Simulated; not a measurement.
Dispersion coefficients C6 (hartree bohr^6) between ground-configuration atoms and ions, from the Casimir-Polder integral (3/pi) of alpha_A(iw) alpha_B(iw). All-electron calculation, non-relativistic Kohn-Sham, LDA (Slater exchange, VWN5 correlation), spin-polarised, spherical densities, point nucleus; open shells are filled with parallel spins first (spin-orbit coupling, left out, can overturn this in heavy ions). Program: a radial shooting solver on a logarithmic mesh with Libxc functionals. Response by self-consistent Sternheimer equations with the Hartree and adiabatic LDA kernel. For heavy and open-shell atoms this level of theory can miss by tens of per cent.

\begin{tabular}{lrrrrrrrr}
C6 & Cd+ & Mo2+ & N+ & Cl+ & Br+ & C & P+ & Mg+ \\ \hline
Cd+ & 142.5 &  &  &  &  &  &  &  \\
Mo2+ & 83.33 & 52.94 &  &  &  &  &  &  \\
N+ & 33.21 & 21.07 & 8.413 &  &  &  &  &  \\
Cl+ & 74.39 & 46.84 & 18.75 & 41.93 &  &  &  &  \\
Br+ & 103.1 & 64.29 & 25.72 & 57.57 & 79.18 &  &  &  \\
C & 86.92 & 51.10 & 20.51 & 46.26 & 64.03 & 54.09 &  &  \\
P+ & 101.0 & 60.32 & 24.22 & 54.60 & 75.47 & 63.11 & 73.88 &  \\
Mg+ & 125.9 & 65.87 & 26.32 & 59.70 & 83.78 & 76.40 & 87.09 & 125.9 \\
\end{tabular}

Static polarisabilities (bohr^3): Cd+ ([Kr] 4d10 5s1) 24.42, Mo2+ ([Kr] 4d4) 9.922, N+ ([He] 2s2 2p2) 3.889, Cl+ ([Ne] 3s2 3p4) 8.848, Br+ ([Ar] 3d10 4s2 4p4) 12.69, C ([He] 2s2 2p2) 13.37, P+ ([Ne] 3s2 3p2) 14.38, Mg+ ([Ne] 3s1) 30.56. The combination rule 2 Ca Cb / ((alpha_b/alpha_a) Ca + (alpha_a/alpha_b) Cb) gives 64.68 for Mo2+-Br+, against 64.29 from the integral.

Time and hardware: 8 timed runs behind this needed 0.38 to 6.5 s of wall time each (median 0.78 s), on one thread (processor not recorded).
